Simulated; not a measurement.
Results at the PBE0-D4/def2-TZVP geometry: HOMO energy (PBE/def2-TZVPP) -4.17 eV; zero-point energy (PBE0-D4/def2-TZVP) 3.8 kJ/mol; LUMO energy (PBE0/def2-TZVPP) -1.98 eV.

Which molecule gave them?
A. `[F][Y]`
B. `O=[N+]([O-])F`
C. `N#CC=C=O`
D. `CC(C#N)(C#N)C#N`

A. The others give `O=[N+]([O-])F`: -8.44, 37.2, -2.54; `CC(C#N)(C#N)C#N`: -9.26, 187.2, -1.19; `N#CC=C=O`: -6.69, 84.8, -2.18.

Wall times of runs on species here: PBE0-D4/def2-TZVP vibrational analysis (4 runs), 8.5 to 76 s each. They ran on 2 to 4 threads of various AMD EPYC, Arm Neoverse and Intel Xeon processors, plus one NVIDIA H100 GPU for one of the runs. Shared hosts and GPUs; development build.
